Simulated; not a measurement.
The numbers below are computed, except where a source is named.
The radium ion Ra3+, configuration [Hg] 6p5 (the NIST ground configuration). Level of theory: scalar-relativistic Kohn-Sham, revPBE, spin-polarised, spherical densities, finite nucleus; open shells are filled with parallel spins first (spin-orbit coupling, left out, can overturn this in heavy ions); Fermi nuclear charge, rms radius 5.7211 fm (a radial shooting solver on a logarithmic mesh with Libxc functionals).

Normalised radial functions P(r) = r R(r), r in bohr:

r           7s up
0.003217   0.0477
0.003745   0.0502
0.004395   0.0523
0.005117   0.0535
0.006005   0.0536
0.007047   0.0520
0.008203   0.0487
0.009627   0.0428
0.01121    0.0345
0.01315    0.0228
0.01543    0.0080
0.01797   -0.0087
0.02108   -0.0281
0.02455   -0.0468
0.02881   -0.0646
0.0338    -0.0773
0.03935   -0.0813
0.04618   -0.0739
0.05376   -0.0538
0.06309   -0.0191
0.07404    0.0254
0.08619    0.0689
0.1011     0.1039
0.1187     0.1143
0.1382     0.0919
0.1622     0.0338
0.1888    -0.0423
0.2215    -0.1188
0.26      -0.1592
0.3026    -0.1408
0.3552    -0.0579
0.4135     0.0589
0.4852     0.1754
0.5694     0.2326
0.6629     0.1990
0.7779     0.0716
0.9056    -0.1002
1.063     -0.2695
1.247     -0.3593
1.452     -0.3313
1.704     -0.1781
1.983      0.0520
2.328      0.3173
2.731      0.5297
3.18       0.6330
3.731      0.6237
4.344      0.5176
5.098      0.3523
5.982      0.1961
6.964      0.0923
8.173      0.0333
9.514      0.0099
11.17      0.0021

7s up (empty): eigenvalue -19.850 eV, 6 radial nodes at r = 0.0166, 0.0678, 0.174, 0.384, 0.831, 1.92 bohr, <r> = 3.59 bohr, 90 % of the charge inside 5.03 bohr.

Run time: the calculation behind this took 0.34 s of wall time on one thread (processor not recorded).
